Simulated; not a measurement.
Question: Coulomb parameter of the 4f shell of the samarium ion Sm3+ in the model configuration [Xe] 4f4 6s1, as a second difference U = [E(n + 0.5) + E(n - 0.5) - 2 E(n)] / (0.5)^2 with all orbitals relaxed. "Bare": the charge of the atom changes with n. "Screened": the 6s shell takes up the change at fixed total charge, which measures U(4f,4f) + U(6s,6s) - 2 U(4f,6s). Method: Dirac Kohn-Sham, PBEsol, spin-unpolarised, spherical densities, finite nucleus; open shells are shared between the two j in proportion to 2j + 1; Fermi nuclear charge, rms radius 5.0819 fm; computed with a radial shooting solver on a logarithmic mesh with Libxc functionals. Estimate both.

Answer: U(bare) = 19.681 eV, U(screened by 6s) = 8.282 eV.

Cost: 5 timed runs behind this took 0.14 s of wall time each, on one thread (processor not recorded).
